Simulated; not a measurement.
Reaction (substitution at a C–Si bond): `C[Si](N)(Cl)Cl` + `[CH3][Mg][OH]` → `C[O][Mg][CH3]` + `N[SiH](Cl)Cl`

Gas-phase electronic energies from the program, PBE0-D4/def2-TZVP geometries. CBS: MP2 limit from def2 TZ/QZ plus the TZ coupled-cluster correction, frozen cores. For Mg outer-core shells are correlated without core-valence functions, which leaves a few kJ/mol of doubt a bond. One conformer a species, not always the lowest.

| species | MP2/CBS(def2) energy (Eh) |
| --- | --- |
| `C[Si](N)(Cl)Cl` | -1304.47183 |
| `[CH3][Mg][OH]` | -315.53176 |
| `C[O][Mg][CH3]` | -354.75019 |
| `N[SiH](Cl)Cl` | -1265.20639 |

Work out ΔE.

ΔE = (-354.75019) + (-1265.20639) − (-1304.47183) − (-315.53176) = 0.04701 Eh = +123.4 kJ/mol. CCSD(T)/CBS gives +114.7 kJ/mol.

Largest T1 diagnostic among the species: 0.010.

The D4 term adds +7.6 kJ/mol with B3LYP and +4.2 kJ/mol with PBE0; it sums over pairs of atoms, weighted by their polarisabilities, and B3LYP, whose exchange is more repulsive, gets the larger term. From BLYP to BHLYP (50 % exact exchange), in def2-TZVPP and without D4, ΔE moves by +5.5 kJ/mol. Leaving LDA and LC-ωPBE aside and taking each functional with its dispersion term where it has one, the values, not all of them listed here, spread over 9.5 kJ/mol, from BLYP-D4 to r2SCAN0-D4. LDA lies +5.1 kJ/mol from PBE without D4.

B3LYP here is the variant with VWN-RPA as its local correlation; programs differ in this.

Wall-clock times of runs on species here (7 to 10 atoms): LC-wPBE/def2-TZVPP single point (2 runs), 0.75 to 3.2 s each on 4 threads; PBE0-D4/def2-TZVP vibrational analysis (4 runs), 21 s to 2.9 min each on 2 to 4 threads. They ran on various AMD EPYC and Arm Neoverse processors (where recorded). Some hosts were shared with other jobs. The program was a development build.
